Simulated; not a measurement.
Program: an electronic-structure code.

Input:

```yaml
crystal:
  periodic: [false, false, false]
  atoms:
    - { symbol: C, position_ang: [-1.022803, 0.765114, -0.796341] }
    - { symbol: As, position_ang: [0.483781, -0.530886, -0.94381] }
    - { symbol: C, position_ang: [0.71615, -0.891821, 1.002012] }
    - { symbol: H, position_ang: [-1.932473, 0.221399, -0.53983] }
    - { symbol: H, position_ang: [-1.177657, 1.248949, -1.760392] }
    - { symbol: H, position_ang: [-0.838541, 1.526933, -0.040173] }
    - { symbol: H, position_ang: [1.578919, 0.541042, -1.013755] }
    - { symbol: H, position_ang: [-0.104339, -1.522546, 1.345087] }
    - { symbol: H, position_ang: [1.648666, -1.433136, 1.158912] }
    - { symbol: H, position_ang: [0.731498, 0.023852, 1.59119] }
basis:
  gaussian: { orbitals: def2-mTZVP }
hamiltonian:
  xc: b3lyp
neb:
  order_check: false
  images: 7
  f_tol: 0.05
  max_iterations: 8
  final_atoms:
    - { symbol: C, position: [-1.05336531, 0.76065657, -0.63753557] }
    - { symbol: As, position: [0.46214323, -0.40955071, -0.27552919] }
    - { symbol: C, position: [0.728408, -0.60783621, 1.51855027] }
    - { symbol: H, position: [-1.92998501, 0.37100676, -0.12646981] }
    - { symbol: H, position: [-1.23291555, 0.82783178, -1.7092336] }
    - { symbol: H, position: [-0.82632609, 1.75247317, -0.24829806] }
    - { symbol: H, position: [1.41967304, 0.09424531, -1.4078556] }
    - { symbol: H, position: [0.11452892, -1.74800794, -0.87638596] }
    - { symbol: H, position: [1.4152834, -1.41792854, 1.75177058] }
    - { symbol: H, position: [0.98575638, 0.32600981, 2.01388694] }
  initial_path: idpp
```

Launched with:

```bash
$ dft run input.yaml --threads 2 --pin off --max-ram 3072MiB --backend cpu --events-out ev --progress --plain --runs-dir out
```

Task: Does this input run?

Result: The program refused the input.

```
Error: 10 input errors — fix all and re-run
  1. invalid value for `neb.final_atoms`: atom 0 takes position alone, and under basis.gaussian position_ang alone
  2. invalid value for `neb.final_atoms`: atom 1 takes position alone, and under basis.gaussian position_ang alone
  3. invalid value for `neb.final_atoms`: atom 2 takes position alone, and under basis.gaussian position_ang alone
  4. invalid value for `neb.final_atoms`: atom 3 takes position alone, and under basis.gaussian position_ang alone
  5. invalid value for `neb.final_atoms`: atom 4 takes position alone, and under basis.gaussian position_ang alone
  6. invalid value for `neb.final_atoms`: atom 5 takes position alone, and under basis.gaussian position_ang alone
  7. invalid value for `neb.final_atoms`: atom 6 takes position alone, and under basis.gaussian position_ang alone
  8. invalid value for `neb.final_atoms`: atom 7 takes position alone, and under basis.gaussian position_ang alone
  9. invalid value for `neb.final_atoms`: atom 8 takes position alone, and under basis.gaussian position_ang alone
 10. invalid value for `neb.final_atoms`: atom 9 takes position alone, and under basis.gaussian position_ang alone
```

Timing: the B3LYP/def2-mTZVP path search behind this (10 atoms in its input) lasted 0.03 s of wall time on 2 threads of Intel Xeon Platinum 8259CL (Skylake/Cascade Lake). The host was shared, and the program was a development build.
